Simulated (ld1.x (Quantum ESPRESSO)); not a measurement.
Pseudopotential generation for sulfur: PAW, LDA (PZ), scalar-relativistic.

ld1.x (Quantum ESPRESSO) 7.5 input, shortened:

```
&input
   title='S', zed=16., rel=1, dft='PZ', iswitch=3,
   config='[Ne] 3s2 3p4'
 /
 &inputp
   pseudotype=3, lpaw=.true., tm=.true., lloc=-1, rcloc=0.80,
   nlcc=.true., new_core_ps=.true., rcore=0.45,
   which_augfun='BESSEL', rmatch_augfun=0.55
 /
4
2S  1  0   2.00   0.00  0.65  0.75  0.0
3S  2  0   2.00   0.00  0.65  0.75  0.0
2P  2  1   6.00   0.00  0.90  1.00  0.0
3P  3  1   4.00   0.00  0.90  1.00  0.0
 &test
   configts(1)='2s2 2p6 3s2 3p4'
 /
```

All-electron outer shells of the reference configuration (LDA (PZ), scalar-relativistic, ld1.x):

| shell | level (eV) | outermost node (bohr) | outermost maximum (bohr) |
| --- | --- | --- | --- |
| 1s | -2397.21 | – | 0.06 |
| 2s | -210.79 | 0.13 | 0.39 |
| 2p | -156.52 | – | 0.33 |
| 3s | -17.28 | 0.60 | 1.40 |
| 3p | -7.11 | 0.58 | 1.59 |

Task: Is the overlap operator S = 1 + Σ q|β⟩⟨β| positive definite (Bessel basis up to 400 Ry)?

Result: No: its lowest eigenvalue is -0.218, in the s channel, so the generalised eigenproblem breaks down once the basis is large enough.

Its largest configuration-test error is -6.4 meV (2s2 2p6 3s2 3p1). 1 of 9 tests not solved or not reliable. Not counted: 2s2 2p5 3s2 3p4 (solver errors, printed error -254 eV).

The ghost test of this file was not conclusive. Its overlap operator is not positive definite in a basis up to 400 Ry (lowest eigenvalue s -0.22), so the file is unfit for use: the generalised eigenproblem breaks down once the basis is large enough, and its test numbers describe a broken file.

Time and hardware: the run behind this needed 4.3 s on one thread (processor not recorded).
